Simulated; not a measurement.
A geometry relaxed with B3LYP-D3(BJ)/def2-TZVP, charge 0, multiplicity 1:

```xyz
6

B      1.5528    -0.0679    -0.4952
C      0.2051    -0.0088    -0.3721
C     -1.1045     0.0482    -0.2529
H      2.7138    -0.1184    -0.6006
H     -1.6731     0.9438    -0.5003
H     -1.6942    -0.7969     0.1001
```

Question: Write the SMILES and the bond lengths and angles.

Answer: `B=C=C`
Bonds (Å): B1–C2 1.355, B1–H4 1.167, C2–C3 1.316, C3–H5 1.089, C3–H6 1.089. Bond angles (°): C2–B1–H4 180.0, B1–C2–C3 180.0, C2–C3–H5 122.3, C2–C3–H6 122.3, H5–C3–H6 115.4.
